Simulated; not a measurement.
The structure below was handed to an optimiser as a first guess. [GaH3]+ (intended: bonds Ga1–H2, Ga1–H3, Ga1–H4), all coordinates scaled by 1.25.

```xyz
4

Ga     0.0000     0.0000     0.0000
H      0.8375    -0.5460     1.6844
H     -0.3922     1.8903    -0.3313
H     -0.4453    -1.3443    -1.3531
```
Charge +1, spin multiplicity 2.

Question: Describe the outcome of relaxing it with frozen-core CCSD(T)/def2-TZVP, unrestricted.

Answer: After 8 energy evaluations the energy has fallen by 1.84 eV and the intended bonds are there. Against the start: Newly counted as bonds: Ga1–H2 (1.96 → 1.66 Å), Ga1–H3 (1.96 → 1.66 Å), Ga1–H4 (1.96 → 1.52 Å). The end point (C2v): first-order saddle, 209i cm⁻¹. The lowest imaginary mode moves mainly H4, H3, H2.
Followed downhill from there, the structure relaxes by a further 0.097 eV and now Ga1–H3 is stretched past the ordinary bond limit, leaving a nearly linear [HGaH]+ with the third H held at its side (now against before: Ga–H 1.53/2.11 against 1.52/1.66 Å; sorted bond angles differing by up to 51°, perhaps another electronic state). The end point (C2v): minimum.

Final geometry:
```xyz
4

Ga     0.0524    -0.3823     0.0079
H      0.6574    -0.1614     1.3970
H     -0.3533     1.6681    -0.3082
H     -0.5091    -0.8222    -1.3469
```

At the end point <S²> of the reference = 0.75. Bonds are judged by distance (1.2 times the sum of covalent radii, 1.32 for bridging hydrogen, 1.5 where pieces are held stiffly; atoms across a flat four-ring of two O, N, S or halogen bridges, and doubly bridged s-block atoms, are not joined).
